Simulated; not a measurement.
A set of 12 reactions (germylene extrusion), with CCSD(T)/CBS values in kJ/mol:

| reaction | ΔE |
| --- | --- |
| `C[O][GeH]([F])[SH]` → H–F + `C[O][Ge][SH]` | 111.7 |
| `[NH2][GeH2][OH]` → `[NH2][GeH]` + H₂O | 110.3 |
| `[SiH3][SiH2][GeH2][GeH2][SiH2][SiH3]` → `[GeH2]` + `[SiH3][SiH2][GeH2][SiH2][SiH3]` | 211.4 |
| `O[SiH2][GeH2][F]` → `[GeH2]` + `O[SiH2]F` | 71.6 |
| `C[O][GeH]([F])[SH]` → CH₃OH + `[F][Ge][SH]` | 86.6 |
| `[NH2][GeH]([OH])[SH]` → H₂O + `[NH2][Ge][SH]` | 67.6 |
| `[CH3][Ge]([OH])([OH])[SiH3]` → `[CH3][Ge][OH]` + `O[SiH3]` | 74.2 |
| `[NH2][GeH2][OH]` → H₂ + `[NH2][Ge][OH]` | 47.3 |
| `[NH2][GeH]([OH])[SH]` → NH₃ + `[OH][Ge][SH]` | 53.7 |
| `[CH3][Ge]([CH3])([SH])[SH]` → `CC` + `[SH][Ge][SH]` | 84.7 |
| `[NH2][GeH]([NH2])[NH2]` → `[NH2][GeH]` + `NN` | 296.2 |
| `O[SiH2][GeH2][F]` → `[F][GeH]` + `O[SiH3]` | 122.0 |

Isolated molecules relaxed with PBE0-D4/def2-TZVP; ΔE leaves out vibrations. CCSD(T)/CBS is the MP2 limit (def2-TZVPP, def2-QZVPP) plus CCSD(T) − MP2 in def2-TZVPP, frozen cores. This one scheme is used for every species. Functionals use def2-TZVPP. B3LYP here is the variant with VWN-RPA as its local correlation; programs differ in this. For Ge outer-core shells are correlated without core-valence functions, which leaves a few kJ/mol of doubt a bond. Scalar relativity is left out up to krypton. Each species was taken in one conformer, which may not be the lowest.

Question: Give the mean, mean absolute and largest difference (level minus CCSD(T)/CBS, kJ/mol) for: PBE-D4, PBE0-D4, ωB97X-V, B2PLYP, PBE, r2SCAN, PBE0, B3LYP, HF/def2-TZVPP, CCSD/def2-TZVPP, CCSD(T)/def2-TZVPP, MP2/def2-QZVPP, SCS-MP2/def2-QZVPP, MP2/CBS(def2). (Best estimate.)

Answer: The calculation gave: 
| level | mean | mean absolute | largest |
| --- | --- | --- | --- |
| PBE-D4 | -9.8 | 14.6 | -33.7 |
| PBE0-D4 | 5.6 | 7.9 | 20.4 |
| ωB97X-V | 10.4 | 11.4 | 24.0 |
| B2PLYP | -9.8 | 9.8 | -18.4 |
| PBE | -17.5 | 19.6 | -43.1 |
| r2SCAN | 6.6 | 8.2 | 21.1 |
| PBE0 | -1.2 | 7.0 | -20.6 |
| B3LYP | -29.7 | 29.7 | -46.7 |
| HF/def2-TZVPP | -7.7 | 19.0 | -45.1 |
| CCSD/def2-TZVPP | 8.7 | 10.0 | 18.0 |
| CCSD(T)/def2-TZVPP | 10.4 | 10.4 | 15.7 |
| MP2/def2-QZVPP | 14.4 | 14.4 | 26.0 |
| SCS-MP2/def2-QZVPP | 5.7 | 6.9 | 12.9 |
| MP2/CBS(def2) | 10.5 | 10.5 | 23.1 |

The largest T1 diagnostic in the set is 0.015, for `C[O][Ge][SH]` (customary mark 0.02).

CCSD(T)/CBS is a level of theory with its own doubt, and the functionals carry their triple-zeta basis error, so these figures describe this set and don't rank the functionals.

Wall-clock times of runs on species here (2 to 20 atoms): PBE0-D4/def2-TZVPP single point (28 runs), 0.05 to 7 s each on 2 to 6 threads, plus one NVIDIA H100 GPU for 4 of the runs; wB97X-V/def2-TZVPP single point (28 runs), 0.15 to 14 s each on 2 to 6 threads, plus one NVIDIA H100 GPU for 4 of the runs; CCSD(T)/def2-QZVPP single point (13 runs), 0.15 s to 4.8 min each on 2 to 4 threads, plus one NVIDIA H100 GPU for 2 of the runs; PBE0-D4/def2-TZVP vibrational analysis (21 runs), 0.15 s to 2.5 min each on 2 to 4 threads. They ran on various AMD EPYC, Arm Neoverse and Intel Xeon processors (where recorded). Some hosts and some GPUs were shared, and the program was a development build.
